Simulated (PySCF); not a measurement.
Isomers of C2H5NOSi. Method: PySCF, PBE0-D3(BJ)/def2-SVP geometry optimisation, gas phase. One conformer each; no zero-point energy, no entropy. No frequencies were run at this level. Point groups hold within 0.08 Å.

**Question.** Rank from lowest to highest electronic energy at this level (kJ/mol).
A. `[CH3:1][O:2][SiH2:3][C:4]#[N:5]` with C1–O2–Si3–C4 60°
B. `[SiH3:1][O:2][C@H:3]1[CH:4]=[N:5]1` with Si1–O2–C3–C4 -43°
C. `[H]/[N:1]=[CH:2]\[SiH2:3][CH:4]=[O:5]` with N1–C2–Si3–C4 -116°, C2–Si3–C4–O5 116°
D. `[CH:1]#[C:2][Si@H:3]([NH2:4])[OH:5]` with C2–Si3–N4–H -58° and 150°, C2–Si3–O5–H -26°
E. `[SiH3:1][O:2][C:3]1=[N:4][CH2:5]1` with Si1–O2–C3–N4 2°
F. `[CH3:1][Si@H:2]([OH:3])[C:4]#[N:5]` with C1–Si2–O3–H -178°
G. `[N:1]#[C:2][CH2:3][O:4][SiH3:5]` with C2–C3–O4–Si5 179°

**Answer.** F (0.0), D (91.5), A (96.9), G (152.1), E (244.9), B (268.4), C (279.6).

As drawn, the lowest has a C≡N group, an O–H bond and an Si–O bond, which the highest lacks; the highest has a C=O bond, a C=N bond and an N–H bond, which the lowest lacks. Neighbours about 10 kJ/mol apart or less (C#C[Si@H](N)O and CO[SiH2]C#N) can change places with a better method, another conformer or zero-point energy.

```json
{"SMILES": "C[Si@H](O)C#N", "E (Eh)": "-498.12784", "E rel (kJ/mol)": "0.0", "dipole (D)": "3.11", "point group": "C1", "A, B, C (MHz)": "5934, 2852, 2152"}
{"SMILES": "C#C[Si@H](N)O", "E (Eh)": "-498.09300", "E rel (kJ/mol)": "91.5", "dipole (D)": "0.90", "point group": "C1", "A, B, C (MHz)": "6221, 2889, 2180"}
{"SMILES": "CO[SiH2]C#N", "E (Eh)": "-498.09094", "E rel (kJ/mol)": "96.9", "dipole (D)": "3.04", "point group": "C1", "A, B, C (MHz)": "7062, 2595, 2022"}
{"SMILES": "N#CCO[SiH3]", "E (Eh)": "-498.06990", "E rel (kJ/mol)": "152.1", "dipole (D)": "4.16", "point group": "Cs", "A, B, C (MHz)": "24900, 1599, 1544"}
{"SMILES": "[SiH3]OC1=NC1", "E (Eh)": "-498.03457", "E rel (kJ/mol)": "244.9", "dipole (D)": "1.95", "point group": "near Cs", "A, B, C (MHz)": "15600, 2276, 2064"}
{"SMILES": "[SiH3]O[C@H]1C=N1", "E (Eh)": "-498.02561", "E rel (kJ/mol)": "268.4", "dipole (D)": "1.79", "point group": "C1", "A, B, C (MHz)": "10455, 2745, 2502"}
{"SMILES": "[H]/N=C\\[SiH2]C=O", "E (Eh)": "-498.02135", "E rel (kJ/mol)": "279.6", "dipole (D)": "1.84", "point group": "C1", "A, B, C (MHz)": "9138, 1958, 1815"}
```

**Question.** As an exercise, what shares would exp(−E/RT) give at 2000 K from these electronic energies alone (no entropy, no degeneracies)?

**Answer.** RT = 16.629 kJ/mol: C[Si@H](O)C#N 99.3 %, C#C[Si@H](N)O 0.4 %, CO[SiH2]C#N 0.3 %, N#CCO[SiH3] under 0.1 %, [SiH3]OC1=NC1 under 0.1 %, [SiH3]O[C@H]1C=N1 under 0.1 %, [H]/N=C\[SiH2]C=O under 0.1 %.

Time and hardware: 7 timed runs behind this (PBE0-D3(BJ)/def2-SVP geometry optimisation; inputs of 10 atoms) took 16 to 70 s of wall time each (median 28 s), on one thread of Arm Neoverse V1 or Arm Neoverse V2 (where recorded). Some hosts were shared with other jobs, which can slow a run.
